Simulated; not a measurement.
A set of 12 reactions (redistribution), with CCSD(T)/CBS values in kJ/mol:

| reaction | ΔE |
| --- | --- |
| `[AlH2][SiH]([SiH3])Cl` + `BN1C[SiH2]1` → `[AlH2][N]1C[SiH2]1` + `B[SiH]([SiH3])Cl` | 48.0 |
| `BC(F)[SiH3]` + `[CH3][SnH]([SiH3])[Cl]` → `[BH2][SnH]([CH3])[SiH3]` + `FC([SiH3])Cl` | 185.0 |
| `[SiH3][SiH2][SnH3]` + `[BH2][GaH][CH3]` → `C[SiH2][SnH3]` + `[BH2][GaH][SiH3]` | -17.7 |
| `[AlH2][Cl]` + `C[NH][Al]([Cl])[Cl]` → `C[NH][AlH][Cl]` + `[Cl][AlH][Cl]` | -6.2 |
| `C=C(O)[SiH2]C=O` + `FBBr` → `O=C[SiH2]Br` + `C=C(O)BF` | -36.1 |
| `[CH3][Al]([OH])[AlH2]` + `[SiH3]SS` → `[AlH2][S][SiH3]` + `[CH3][Al]([OH])[SH]` | -293.2 |
| `C[SiH](N)O[SiH3]` + `C[O][Al]([OH])[O][SiH3]` → `CO[SiH](C)N` + `[OH][Al]([O][SiH3])[O][SiH3]` | -7.0 |
| `CBC` + `C#C[SiH](F)OC` → `C#CB(C)C` + `CO[SiH2]F` | -12.5 |
| `C[O][GaH][SH]` + `CN[SiH2][AlH2]` → `C[NH][GaH][SH]` + `CO[SiH2][AlH2]` | -34.0 |
| `[SiH3][O][Mg][Cl]` + `[SiH3][O][Cd][Br]` → `[SiH3][O][Mg][O][SiH3]` + `[Cl][Cd][Br]` | -55.1 |
| `BC(C)=S` + `CBS[SiH2]C` → `BSBC` + `C[SiH2]C(C)=S` | 22.2 |
| `BC(B)[SiH3]` + `[GeH3][CH2]CBr` → `BCCBr` + `B[CH]([SiH3])[GeH3]` | 13.5 |

Program: an electronic-structure code. Geometries: PBE0-D4/def2-TZVP. ΔE: electronic, gas phase. CCSD(T)/CBS adds triple-zeta CCSD(T) − MP2 to the extrapolated MP2 energy (def2 sets, frozen cores). This one scheme is used for every species. Functionals use def2-TZVPP. B3LYP here is the variant with VWN-RPA as its local correlation; programs differ in this. def2 core potentials past Kr. For Br, Cd, Ga, Ge, Mg, Sn outer-core shells are correlated without core-valence functions, which leaves a few kJ/mol of doubt a bond. Scalar relativity is left out up to krypton. One conformer a species, not always the lowest. Close contacts that the SMILES don't draw, and that count in the energies: S···B 2.13 Å in `BC(C)=S`.

Task: Give the mean, mean absolute and largest difference (level minus CCSD(T)/CBS, kJ/mol) for: B3LYP-D4, ωB97X-V, ωB97M-V, r2SCAN, PBE0, B3LYP, MP2/def2-TZVPP, CCSD/def2-TZVPP, CCSD(T)/def2-TZVPP, HF/def2-QZVPP, MP2/def2-QZVPP, SCS-MP2/def2-QZVPP, HF/CBS(def2), MP2/CBS(def2). (Estimate.)

Result: the program gave:
| level | mean | mean absolute | largest |
| --- | --- | --- | --- |
| B3LYP-D4 | 2.6 | 4.0 | 10.1 |
| ωB97X-V | 2.1 | 2.5 | 9.9 |
| ωB97M-V | 1.4 | 3.3 | 7.8 |
| r2SCAN | 3.6 | 5.4 | 19.0 |
| PBE0 | 4.6 | 6.4 | 16.9 |
| B3LYP | 2.3 | 4.6 | 12.2 |
| MP2/def2-TZVPP | -0.1 | 3.6 | -16.7 |
| CCSD/def2-TZVPP | -0.4 | 2.3 | 8.1 |
| CCSD(T)/def2-TZVPP | 0.7 | 2.1 | 10.5 |
| HF/def2-QZVPP | -4.0 | 6.7 | -21.1 |
| MP2/def2-QZVPP | -0.5 | 2.9 | -16.0 |
| SCS-MP2/def2-QZVPP | -1.1 | 2.0 | -7.7 |
| HF/CBS(def2) | -4.0 | 6.7 | -21.2 |
| MP2/CBS(def2) | -0.8 | 2.8 | -16.1 |

The largest T1 diagnostic in the set is 0.019, for `BC(C)=S` (customary mark 0.02).

CCSD(T)/CBS is a level of theory with its own doubt, and the functionals carry their triple-zeta basis error, so these figures describe this set and don't rank the functionals.

Wall-clock times of runs on species here (3 to 14 atoms): PBE0-D4/def2-TZVPP single point (48 runs), 0.5 to 7 s each on 2 to 8 threads, plus one NVIDIA H100 GPU for 3 of the runs; wB97X-V/def2-TZVPP single point (48 runs), 1.4 to 18 s each on 2 to 8 threads, plus one NVIDIA H100 GPU for 3 of the runs; wB97M-V/def2-TZVPP single point (48 runs), 1.8 to 25 s each on 2 to 8 threads, plus one NVIDIA H100 GPU for 3 of the runs; CCSD(T)/def2-QZVPP single point (4 runs), 4.3 to 20 s each on 2 to 4 threads, plus one NVIDIA H100 GPU for 2 of the runs; PBE0-D4/def2-TZVP relaxation (48 runs), 1.8 s to 3.6 min each on 2 to 8 threads, plus one NVIDIA H100 GPU for 4 of the runs; PBE0-D4/def2-TZVP vibrational analysis (41 runs), 2.9 s to 4.5 min each on 2 to 8 threads, plus one NVIDIA H100 GPU for one of the runs. They ran on various AMD EPYC, Arm Neoverse and Intel Xeon processors (where recorded). Some hosts and some GPUs were shared, so the times are rough. The program was a development build.
